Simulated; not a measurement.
Species: Cm2+. Configuration: [Rn] 5f6 7p2 (not the ground configuration). All-electron calculation, scalar-relativistic Kohn-Sham, BLYP, spin-unpolarised, spherical densities, point nucleus. Program: a radial shooting solver on a logarithmic mesh with Libxc functionals.

X-ray form factor f0, the Fourier transform of the density (f0(0) = 94):

sin(theta)/lambda (1/angstrom)  f0 (electrons)
0.05                                    92.606
0.1                                     89.224
0.15                                    85.119
0.2                                     80.819
0.25                                    76.430
0.3                                     72.091
0.4                                     64.217
0.5                                     57.752
0.6                                     52.413
0.8                                     43.881
1                                       37.348
1.25                                    31.078
1.5                                     26.080
2                                       18.861

Run time: the run behind this needed 0.18 s of wall time on one thread (processor not recorded).
